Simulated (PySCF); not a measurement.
C9H14.
Atom-mapped SMILES: `[CH2:1]=[CH:2][C:3](=[CH2:4])[CH:5]1[CH2:6][CH2:7][CH2:8][CH2:9]1` (hydrogens: H10, H11 on C1; H12 on C2; H13, H14 on C4; H15 on C5; H16, H17 on C6; H18, H19 on C7; H20, H21 on C8; H22, H23 on C9)

The same species was optimised twice, with GFN2-xTB and with PBE0-D3(BJ)/def2-SVP (PySCF), and the same property calculations (PySCF, gas phase) were run on both structures.

```
     coordinate  GFN2-xTB  PBE0-D3(BJ)/def2-SVP  change
      C3=C4 (Å)     1.333                 1.345  +0.012
      C1=C2 (Å)     1.328                 1.340  +0.012
      C2–C3 (Å)     1.460                 1.468  +0.008
      C7–C8 (Å)     1.539                 1.544  +0.005
      C6–C7 (Å)     1.537                 1.542  +0.005
      C5–C6 (Å)     1.539                 1.542  +0.003
      C3–C5 (Å)     1.504                 1.507  +0.003
      C5–C9 (Å)     1.529                 1.527  -0.002
      C8–C9 (Å)     1.528                 1.527  -0.001
   C3–C5–C6 (°)     112.6                 114.3    +1.7
   C2–C3–C5 (°)     117.9                 118.5    +0.6
   C1–C2–C3 (°)     127.3                 126.8    -0.5
   C5–C9–C8 (°)     102.7                 103.1    +0.4
   C4–C3–C5 (°)     123.4                 122.9    -0.5
   C6–C5–C9 (°)     101.7                 102.0    +0.3
   C3–C5–C9 (°)     117.3                 117.6    +0.3
   C2–C3–C4 (°)     118.8                 118.5    -0.3
C1–C2–C3–C4 (°)      -175                  -175       0
C2–C3–C5–C6 (°)        74                    73      -1
```

Rotational constants: A = 2789, B = 1152, C = 922.0 MHz (GFN2-xTB) against A = 2760, B = 1140, C = 910.3 MHz (PBE0-D3(BJ)/def2-SVP). Point groups within 0.08 Å: C1 and C1. Atoms that the bonding makes alike are paired by their places after alignment.

On the GFN2-xTB structure: HOMO (eV) -6.67 [PBE0/pcSseg-1]; LUMO (eV) -0.68 [PBE0/pcSseg-1]; dipole (D) 0.35 [PBE0/pcSseg-1]; GIAO shielding of C1 (ppm) 67.5 [PBE0/pcSseg-1]; GIAO shielding of C2 (ppm) 38.4 [PBE0/pcSseg-1]; GIAO shielding of C3 (ppm) 29.2 [PBE0/pcSseg-1]; GIAO shielding of C4 (ppm) 67.0 [PBE0/pcSseg-1]; GIAO shielding of C5 (ppm) 142.1 [PBE0/pcSseg-1]; GIAO shielding of C6/C9 (mean) (ppm) 151.6 [PBE0/pcSseg-1]; GIAO shielding of C7/C8 (mean) (ppm) 160.4 [PBE0/pcSseg-1].

Task: What do these properties become on the PBE0-D3(BJ)/def2-SVP structure?

Result: 
```tsv
property	level	on GFN2-xTB	on PBE0-D3(BJ)/def2-SVP	change
HOMO (eV)	PBE0/pcSseg-1	-6.67	-6.65	+0.02
LUMO (eV)	PBE0/pcSseg-1	-0.68	-0.75	-0.07
dipole (D)	PBE0/pcSseg-1	0.35	0.35	0.00
energy, GFN2-xTB geometry as zero (kcal/mol)	PBE0/pcSseg-1	0.0	-0.6	-0.6
GIAO shielding of C1 (ppm)	PBE0/pcSseg-1	67.5	64.2	-3.3
GIAO shielding of C2 (ppm)	PBE0/pcSseg-1	38.4	35.7	-2.7
GIAO shielding of C3 (ppm)	PBE0/pcSseg-1	29.2	27.1	-2.1
GIAO shielding of C4 (ppm)	PBE0/pcSseg-1	67.0	63.0	-4.0
GIAO shielding of C5 (ppm)	PBE0/pcSseg-1	142.1	141.6	-0.5
GIAO shielding of C6/C9 (mean) (ppm)	PBE0/pcSseg-1	151.6	150.5	-1.1
GIAO shielding of C7/C8 (mean) (ppm)	PBE0/pcSseg-1	160.4	158.9	-1.5
```

The heavy atoms differ by 0.019 Å rms after alignment (one structure mirrored). Among bonds between heavy atoms C1=C2 and C3=C4 change most and about equally (+0.012 Å). Changes are differences of the printed values. Neither structure is proved a minimum here.

Wall times with 23 atoms in the input: PBE0/pcSseg-1 NMR shielding (2 runs), 34 to 50 s each; PBE0-D3(BJ)/def2-SVP geometry optimisation, 98 s. They ran on one thread (processor not recorded). The times give a sense of scale, and aren't a controlled comparison.
